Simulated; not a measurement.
Results of a calculation; reference values are marked as such.
All-electron atom: Fr82+ in [He] 2s2 2p1 (the NIST ground configuration).

Level of theory: Dirac Kohn-Sham, exchange-only PBE, spin-unpolarised, spherical densities, finite nucleus; open shells fill j = l - 1/2 first; Fermi nuclear charge, rms radius 5.6951 fm (a radial shooting solver on a logarithmic mesh with Libxc functionals).

Energy parts (hartree):
| part | energy |
|---|---|
| total | -11581.5853 |
| kinetic | 15112.9345 |
| electron-nucleus | -26939.0337 |
| Hartree | 345.7841 |
| exchange | -101.2702 |

Orbitals (lengths in bohr, moments of r in powers of bohr; <r^-3> diverges for s and p1/2; r(90%) holds 90 % of the orbital's charge):
orbital,occ.,eigenvalue (hartree),r(90%),<r^4>,<r^-3>
1s1/2,2,-4108.005,0.0272,2.584e-07,-
2s1/2,2,-1019.867,0.0933,0.00003127,-
2p1/2,1,-1007.792,0.0805,0.00001747,-
2p3/2,0,-890.6913,0.0919,0.00002945,31820

The highest occupied level is 2p1/2 at -27423 eV. The electron density at the nucleus is 3.931e+06 e/bohr^3. The density falls to 0.001 e/bohr^3 at r = 0.24 bohr. Summed over all electrons, <r^2> = 0.01197 bohr^2, which gives a Langevin (diamagnetic) susceptibility term of -0.00948 x 10^-6 cm^3/mol.

The run behind this took 0.03 s (wall time) on one thread (processor not recorded).
